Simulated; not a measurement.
Values are calculated unless marked as measured or tabulated.
Polarisability of the polonium ion Po+, [Hg] 6p3, at imaginary frequency. Level of theory: non-relativistic Kohn-Sham, LDA (Slater exchange, VWN5 correlation), spin-polarised, spherical densities, point nucleus; open shells are filled with parallel spins first (spin-orbit coupling, left out, can overturn this in heavy ions); relativity is left out, which matters for an element this heavy (a radial shooting solver on a logarithmic mesh with Libxc functionals). Response by self-consistent Sternheimer equations with the Hartree and adiabatic LDA kernel.

w (hartree)  alpha1(iw) (bohr^3)
0.00266                    28.00
0.0143                     27.97
0.0360                     27.79
0.0697                     27.25
0.118                      25.96
0.186                      23.50
0.280                      19.71
0.413                      15.03
0.605                      10.43
0.892                      6.726
1.35                       4.113
2.12                       2.354
3.59                       1.166
6.94                      0.4358
17.5                      0.1039

Static values: alpha1 = 28.00 bohr^3 (4.149 angstrom^3; uncoupled 47.94). The dipole shielding factor is 0.988, as the force sum rule N/Z = 0.988 demands.

Run time: the calculation behind this needed 3.8 s of wall time on one thread (processor not recorded).
